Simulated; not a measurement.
`C[O][In]([SH])[Cl]` → C• + Cl• + 4 H• + In• + O• + S•  (atomization)

Gas-phase electronic energies from the program, PBE0-D4/def2-TZVP geometries. CCSD(T)/CBS adds triple-zeta CCSD(T) − MP2 to the extrapolated MP2 energy (def2 sets, frozen cores). This one scheme is used for every species, atoms too. For atomizations the MP2-based limit and the directly extrapolated one differ by several kJ/mol either way, and by 10 to 25 for some Ge, Se and Sn compounds, so smaller differences from it don't rank the levels. Functionals use def2-TZVPP. HSE06 is defined as in plane-wave codes. Open shells (•) are unrestricted, without spin–orbit coupling. Spin–orbit coupling would lower the free atoms: a little for C, Cl, O, S; strongly for In. Elements past krypton have def2 core potentials. Bonds to In are less sure, by a few kJ/mol each and by 10 to 20 or more in all where they break to atoms, as the def2 sets lack core-valence functions. One conformer a species, not always the lowest.

Question: What is ΔE at CCSD(T)/CBS? (Best estimate.)

Answer: The calculation gave: +698.7 kcal/mol.

Question: What do these levels give: LDA (SPW92), r2SCAN0-D4, PBE-QIDH, PBE, HSE06, BHLYP, MP2/def2-SVP, CCSD/def2-SVP, SCS-MP2/def2-TZVPP, MP2/def2-QZVPP, SCS-MP2/def2-QZVPP, HF/CBS(def2)? (An estimate is asked.)

Answer: Computed: LDA (SPW92) 804.3, r2SCAN0-D4 683.0, PBE-QIDH 688.8, PBE 701.9, HSE06 688.6, BHLYP 657.4, MP2/def2-SVP 659.8, CCSD/def2-SVP 638.3, SCS-MP2/def2-TZVPP 681.8, MP2/def2-QZVPP 703.3, SCS-MP2/def2-QZVPP 696.9, HF/CBS(def2) 487.1 kcal/mol.

Largest T1 diagnostic among the species: 0.015.

In def2-TZVPP, CCSD(T) changes the Hartree–Fock value by +190.0 kcal/mol (the triples alone add +13.8 kcal/mol) and MP2 changes it by +204.0 kcal/mol; breaking electron pairs costs correlation energy, which Hartree–Fock lacks. From r2SCAN to r2SCAN0 (25 % exact exchange), in def2-TZVPP and without D4, ΔE moves by −15.1 kcal/mol: exact exchange takes away binding that semilocal exchange gives to molecules.

Wall-clock times of runs on species here (9 atoms): PBE0-D4/def2-TZVPP single point, 3.9 s; r2SCAN0-D4/def2-TZVPP single point, 7 s; CCSD(T)/def2-SVP single point, 8 s; PBE0-D4/def2-TZVP relaxation, 1.9 min; PBE0-D4/def2-TZVP vibrational analysis, 2.9 min; CCSD(T)/def2-TZVPP single point, 4.4 min. They ran on 4 threads of Arm Neoverse V2. The hosts were shared with other jobs. The program was a development build.
